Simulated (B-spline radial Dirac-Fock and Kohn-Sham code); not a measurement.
**Electron momentum distribution of Md³⁴⁺: Compton profiles**

System: mendelevium as Md³⁴⁺, 1s2 2s2 2p6 3s2 3p6 3d10 4s2 4p6 4d10 4f14 5s2 5p5.

Level of theory: the impulse approximation on relativistic Hartree-Fock (Dirac-Fock) wave functions, averaged over the configuration; a radial finite-basis atomic code. pz is in atomic units of momentum; subshell profiles are per electron, for a selection of subshells; open shells are spread over both j values by their weights.

```tsv
pz	J total	J 1s1/2	J 2s1/2	J 4d5/2	J 5p3/2
1.8	2.985	0.00635	0.0229	0.0512	0.110
2	2.932	0.00635	0.0228	0.0512	0.105
2.5	2.785	0.00635	0.0227	0.0511	0.0905
3	2.628	0.00634	0.0226	0.0509	0.0724
4	2.335	0.00633	0.0222	0.0498	0.0381
5	2.105	0.00632	0.0218	0.0472	0.0192
7	1.732	0.00629	0.0206	0.0367	0.0140
10	1.169	0.00622	0.0184	0.0169	0.00651
15	0.6104	0.00607	0.0141	0.00316	0.00168
20	0.3564	0.00586	0.00977	0.00231	0.00117
30	0.1465	0.00531	0.00376	0.00131	0.000153
40	0.07239	0.00467	0.00129	0.000416	0.000118
60	0.02446	0.00337	0.000535	3.81e-05	5.14e-05
100	0.006141	0.00156	0.000391	< 1e-6	4.71e-06
```

Question: What is the peak value J(0), and which subshell contributes most to it?

Answer: J(0) = 3.218. The 5p3/2 subshell gives the largest part, 13 %.

Mean momentum ⟨p⟩ by subshell (a.u.): 1s1/2 135, 2s1/2 47.9, 2p1/2 61.5, 2p3/2 46.2, 3s1/2 23.3, 3p1/2 27.6, 3p3/2 23.1, 3d3/2 27.7, 3d5/2 26.4, 4s1/2 12.6, 4p1/2 14.2, 4p3/2 12.4, 4d3/2 14.1, 4d5/2 13.6, 4f5/2 15.1, 4f7/2 14.9, 5s1/2 7.35, 5p1/2 8.01, 5p3/2 7.30.

Values without a named source are computed, but for edge energies of neutral atoms, which are taken from tables.
